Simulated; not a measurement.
A nudged elastic band was laid between two geometries of BCl$_{2}$H$_{4}$N (8 atoms, charge 0, multiplicity 1).

The calculation used an electronic-structure code, RKS B3LYP-D4/def2-SVP.

| Quantity | Value |
| --- | --- |
| movable images | 5 |
| climbing image | yes |
| spring | 5.0 eV/Å² |
| optimiser | quadratic models (default) |
| start path | through a guess of the saddle point |
| force threshold | 0.05 eV/Å |
| iteration limit | 60 |
| end points | relaxed |

First end point:

```xyz
8
Properties=species:S:1:pos:R:3
B 0.067 0.200 0.281
Cl 0.190 -0.811 1.826
Cl 1.402 -0.127 -0.956
H -1.041 0.197 -0.202
N 0.359 1.723 0.783
H 1.305 1.779 1.175
H 0.297 2.383 0.001
H -0.306 1.999 1.511
```

Last end point:

```xyz
8
Properties=species:S:1:pos:R:3
B 0.195 0.672 -0.464
Cl -0.244 -0.228 3.024
Cl 1.508 -0.394 -0.982
H -0.929 0.448 -0.819
N 0.477 1.762 0.370
H 1.423 2.032 0.620
H -0.228 2.454 0.602
H 0.072 0.596 2.068
```

Problem. Which bonds break or form, and what moves?

Solution. Bonds broken: B1–Cl2, N5–H8. Bonds formed: Cl2–H8. BCl2H4N becomes BClH3N + ClH.

Problem. What energy profile does the band end with?

Solution. It converged. The highest image is number 4 of 0 to 6, 1.25 eV above the first end and 0.71 eV above the last; the last end lies 0.54 eV above the first. A vibrational analysis at the climbing image gives one clearly imaginary mode, 1063i cm⁻¹: a first-order saddle point. The orbitals stay closed-shell, which can raise the energy where a bond breaks towards radicals; this wasn't checked here.

```json
{"image": "0", "path coordinate (Å)": "0.00", "energy (eV)": "0.00", "B1–Cl2 (Å)": "1.85", "N5–H8 (Å)": "1.02", "Cl2–H8 (Å)": "2.87"}
{"image": "1", "path coordinate (Å)": "0.58", "energy (eV)": "0.02", "B1–Cl2 (Å)": "1.85", "N5–H8 (Å)": "1.02", "Cl2–H8 (Å)": "2.69"}
{"image": "2", "path coordinate (Å)": "1.15", "energy (eV)": "0.06", "B1–Cl2 (Å)": "1.86", "N5–H8 (Å)": "1.02", "Cl2–H8 (Å)": "2.54"}
{"image": "3", "path coordinate (Å)": "1.73", "energy (eV)": "0.44", "B1–Cl2 (Å)": "2.03", "N5–H8 (Å)": "1.05", "Cl2–H8 (Å)": "1.98"}
{"image": "4", "path coordinate (Å)": "2.30", "energy (eV)": "1.25", "B1–Cl2 (Å)": "2.53", "N5–H8 (Å)": "1.30", "Cl2–H8 (Å)": "1.56"}
{"image": "5", "path coordinate (Å)": "2.93", "energy (eV)": "0.64", "B1–Cl2 (Å)": "3.08", "N5–H8 (Å)": "1.89", "Cl2–H8 (Å)": "1.32"}
{"image": "6", "path coordinate (Å)": "3.55", "energy (eV)": "0.54", "B1–Cl2 (Å)": "3.63", "N5–H8 (Å)": "2.10", "Cl2–H8 (Å)": "1.30"}
```

Problem. What is the geometry of the highest image?

Solution. 
```xyz
8
Properties=species:S:1:pos:R:3
B 0.136 0.460 -0.086
Cl -0.226 -0.341 2.282
Cl 1.506 -0.414 -0.766
H -0.971 0.286 -0.498
N 0.444 1.735 0.649
H 1.408 2.065 0.599
H -0.219 2.498 0.517
H 0.197 1.055 1.723
```

Problem. What are the harmonic wavenumbers there?

Solution. 1063i, 126, 314, 326, 385, 501, 723, 782, 882, 945, 1065, 1204, 1270, 1435, 1571, 2709, 3505, 3605 cm⁻¹.

Run time: 2.5 min on 2 threads of AMD EPYC 7R43 64-Core Processor (Zen 3), on a shared host, peak memory 0.17 GiB.
